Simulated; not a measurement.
Reactions of C$_{4}$H$_{7}$FSi (`C=C1CC1(F)[SiH3]`).

Program: an electronic-structure code. Geometries: PBE0-D4/def2-TZVP. ΔE: electronic, gas phase. CBS: MP2 limit from def2 TZ/QZ plus the TZ coupled-cluster correction, frozen cores. DFT in def2-TZVPP. For Ge outer-core shells are correlated without core-valence functions, which leaves a few kJ/mol of doubt a bond. Scalar relativity is left out up to krypton. Each species was taken in one conformer, which may not be the lowest.

| reaction | PBE-D4 (kJ/mol) | CCSD(T)/CBS(def2) (kJ/mol) |
| --- | --- | --- |
| `C=C1CC1(F)[SiH3]` + `C=C[Si](O)(O)O` → `C=C[Si](O)(O)O[SiH3]` + `C=C1CC1F` | -92 | -107 |
| `C=C1CC1(F)[SiH3]` + `O[Si](O)(Cl)Cl` → `O[Si](Cl)(Cl)O[SiH3]` + `C=C1CC1F` | -94 | -110 |
| `C=C1CC1(F)[SiH3]` + `[SiH3][NH][GeH3]` → `[SiH3][N]([SiH3])[GeH3]` + `C=C1CC1F` | -55 | -65 |
| `C=C1CC1(F)[SiH3]` + `C=CCS` → `C=CCS[SiH3]` + `C=C1CC1F` | -67 | -66 |
| `C=C1CC1(F)[SiH3]` + `NBCF` → `NB([SiH3])CF` + `C=C1CC1F` | 3 | 12 |
| `C=C1CC1(F)[SiH3]` + `N[SiH](N)N` → `N[SiH](N)N[SiH3]` + `C=C1CC1F` | -52 | -59 |

Largest T1 diagnostic: 0.013, for `NB([SiH3])CF`.

Wall-clock times of runs on species here: PBE0-D4/def2-TZVP vibrational analysis (9 runs), 83 s to 4.7 min each. They ran on 2 to 4 threads of various Arm Neoverse and Intel Xeon processors (where recorded). Some shared hosts; development build.
